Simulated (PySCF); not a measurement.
Numbering as in the mapped SMILES `[CH3:1][c:2]1[cH:3][cH:4][cH:5][cH:6][cH:7][c:8]1=[O:9]`. Hydrogens are named by the atom that carries them.

GIAO PBE0/pcSseg-1 shifts (PySCF 2.14.0 with density-fitted response routines, gas phase, non-relativistic, equivalent atoms averaged), each against references optimised in the same way as the molecule (TMS, H2O).

On the GFN2-xTB geometry: C8 187.6, C2 165.7, C7 150.4, C4 141.0, C6 140.0, C5 139.1, C3 138.4, C1 28.8, O9 595.3, H(C3) 7.56, H(C6) 7.34, H(C7) 7.33, H(C4) 7.16, H(C5) 7.10, H(C1) 2.33 ppm.

What changes on the PBE0-D3(BJ)/def2-SVP geometry?

Results:


| atoms | δ (ppm) | change |
| --- | --- | --- |
| C8 | 185.7 | -1.9 |
| C2 | 165.3 | -0.4 |
| C7 | 149.5 | -0.9 |
| C4 | 140.5 | -0.5 |
| C6 | 139.5 | -0.5 |
| C5 | 138.4 | -0.7 |
| C3 | 137.9 | -0.5 |
| C1 | 27.5 | -1.3 |
| O9 | 594.6 | -0.7 |
| H(C3) | 7.25 | -0.31 |
| H(C6) | 7.06 | -0.28 |
| H(C7) | 7.06 | -0.27 |
| H(C4) | 6.92 | -0.24 |
| H(C5) | 6.88 | -0.22 |
| H(C1) | 2.22 | -0.11 |

Bonds between heavy atoms that differ most (equivalent bonds averaged): C3–C4 1.416 → 1.428 Å, C5–C6 1.416 → 1.426 Å, C2–C3 1.358 → 1.368 Å, C8–C2 1.475 → 1.484 Å, C7–C8 1.455 → 1.464 Å. Mean change of bonds to hydrogen: C–H +0.011 Å.

Cost: two timed runs behind this (PBE0/pcSseg-1 NMR shielding; inputs of 17 atoms) needed 28 s of wall time each, on one thread (processor not recorded).
